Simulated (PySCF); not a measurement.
**MO for M along the halogens**

CCSD(T) with double-zeta basis sets in PySCF, for the lowest determinant that a PBE0 search found; no spin–orbit coupling. De refers to high-spin ground-configuration atoms.

```
 M       basis  reference, frozen orbitals  state (unpaired electrons)  Re (Å)  ωe (cm⁻¹)  De (eV)
 F    def2-SVP                      UHF, 2               doublet (π ↑)   1.358       1035     1.77
 I  x2c-SVPall                     UHF, 19               doublet (π ↑)   1.968        581     1.59
At    def2-SVP                     ROHF, 5               doublet (π ↑)   2.086        522     1.38
```

The shortest bond is that of OF (1.358 Å), the longest that of AtO (2.086 Å).

The rows differ in basis set, which adds steps of its own.

Down a group the atoms grow and get heavier, so bonds lengthen and wavenumbers fall; this series shows no clear exception.

Correlated steps freeze the inner cores (2 to 19 orbitals); shallow outer-core shells are correlated. UHF and ROHF references stand side by side, which adds small steps between rows. Correlated levels converge slowly with the basis: in double zeta they bind strong bonds too weakly, by up to about 1 eV, and carry superposition errors of some tenths. These are scalar-relativistic numbers at best; spin–orbit coupling would shift them, the dissociation energy most. States were picked by a PBE0 search and need not be the measured ground states.
